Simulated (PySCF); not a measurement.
# Finite-field polarisability of Zr⁺ (zirconium, charge +1)

[Kr] 4d2 5s1, high-spin 4F determinant. Computed with PySCF 2.14 in def2-TZVPPD with the def2 core potential (28 electrons) (6s4p3d2f1g, 56 functions), with scalar relativity through the core potential. Frozen: 4s2 4p6. Energy changes in a uniform field (μhartree):

```csv
axis,F (au),HF,MP2,CCSD,CCSD(T)
x,0.0016,-98.148,-92.888,-92.922,-92.889
x,0.0032,-392.707,-371.763,-371.974,-371.855
y,0.0016,-98.148,-92.888,-92.922,-92.889
y,0.0032,-392.707,-371.763,-371.974,-371.855
z,0.0016,-98.111,-92.850,-92.878,-92.844
z,0.0032,-392.136,-371.172,-371.267,-371.131
```

Problem. Derive α along x at CCSD(T) from the two fields.

Solution. With ΔE = −αF²/2 − γF⁴/24, α = −(16 ΔE(F) − ΔE(2F))/(6F²) = 72.55 bohr³.

Problem. And the mean polarisability at each level?

Solution. HF 76.67, MP2 72.55, CCSD 72.58, CCSD(T) 72.55 bohr³.
